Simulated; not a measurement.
The numbers below are computed, except where a source is named.
All-electron atom: U7+ in [Hg] 6p3 7s2 (not the ground configuration). Code: a radial shooting solver on a logarithmic mesh with Libxc functionals. Model: Dirac Kohn-Sham, HCTH/407, spin-unpolarised, spherical densities, point nucleus; open shells are shared between the two j in proportion to 2j + 1.

Unscreened Slater integrals over Kohn-Sham orbitals (cm^-1). Large and small components are both included. Empty in this configuration: 6d3/2.

F0(7s1/2,7s1/2): 77808
F0(7s1/2,6p3/2): 90313
G1(7s1/2,6p3/2): 11842
F0(7s1/2,6p1/2): 92117
G1(7s1/2,6p1/2): 8728.1
F0(7s1/2,6s1/2): 93390
G0(7s1/2,6s1/2): 5789.4
F0(7s1/2,6d3/2): 86515
G2(7s1/2,6d3/2): 23252
F0(6p3/2,6p3/2): 122700
F2(6p3/2,6p3/2): 67631
F0(6p3/2,6p1/2): 128200
G2(6p3/2,6p1/2): 66952
F0(6p3/2,6s1/2): 131970
G1(6p3/2,6s1/2): 80697
F0(6p3/2,6d3/2): 111340
F2(6p3/2,6d3/2): 58925
G1(6p3/2,6d3/2): 70400
G3(6p3/2,6d3/2): 45061
F0(6p1/2,6p1/2): 135020
F0(6p1/2,6s1/2): 139780
G1(6p1/2,6s1/2): 96845
F0(6p1/2,6d3/2): 114920
G1(6p1/2,6d3/2): 59612
F0(6s1/2,6s1/2): 145290
F0(6s1/2,6d3/2): 117340
G2(6s1/2,6d3/2): 39800
F0(6d3/2,6d3/2): 103340
F2(6d3/2,6d3/2): 56492

Run time: the calculation behind this took 0.2 s of wall time on one thread of Arm Neoverse V2. The host was shared with other jobs.
